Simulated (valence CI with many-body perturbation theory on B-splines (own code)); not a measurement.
# Questions on Es⁹⁴⁺

Level of theory: configuration interaction combined with many-body perturbation theory (CI+MBPT): three valence electrons over a frozen Dirac-Fock core [He], a basis of 11 s, 11 p, 9 d, 7 f, 5 g, 2 h, 1 i functions for each j, with the one-electron correlation potential Σ1, the two-electron term Σ2, the three-electron term Σ3, Breit, model QED; selected CI, second order for the rest (own B-spline code, finite nucleus).

The last digits are not significant, and no measured levels were compared; by estimate large intervals hold to a few tenths of a per cent, small ones and those within an open d or f shell to about a per cent.

Levels are named by their leading jj configuration (3d3/2^4 stands for four electrons in 3d with j = 3/2), which in mixed levels can hold well under half, so a name can repeat and another be missing.

Rates and lifetimes use the calculated energies. Strong lines usually hold to 10 to 20 %, long lifetimes can be off by a factor of two.

(1) What is the ground level?

(2) Where does the other parity begin?

(3) What is the ionisation energy?

(4) Name the longest-lived excited levels whose lifetime is computed, and their main decay.

(5) What are the static dipole polarisabilities of the lowest levels?

(6) How well does LS coupling describe the low levels?

(7) Among levels below 2242.3 Ry, which E1 lines absorb most strongly from the ground level?

## Answers

(1) (2s^2 2p1/2) J=1/2, composition 100 % 2s²2p ²P°, g = 0.564.

(2) At (2s 2p1/2^2) J=1/2, 34.1 Ry.

(3) 38092 eV; NIST lists 38100 ± 400 eV (theoretical).

(4) (2s 2p1/2 2p3/2) J=5/2 at 460.7 Ry lives 24.2 ps, mostly by E2 to (2s 2p1/2^2) J=1/2.

(5) (2s^2 2p1/2) J=1/2 3.14e-05 bohr³, of which the core gives 4.82e-08.

(6) Among the lowest 20 levels the leading LS term, summed over configurations, holds 76 % on average. For single configurations the figures are 75 % in LS and 100 % in jj coupling. Terms mix most in the J = 1/2 level at 34.1 Ry, where the leading one holds 46 %.

(7) to (2s^2 3d3/2) J=3/2 at 0.05205 nm, f = 0.460; to (2s 2p1/2 2p3/2) J=3/2 at 0.1941 nm, f = 0.306; to (2s 2p1/2 3p1/2) J=3/2 at 0.05557 nm, f = 0.185.

The run behind this took 2.3 min of wall time on one thread of Arm Neoverse V2. The host was shared with other jobs, which can slow a run.
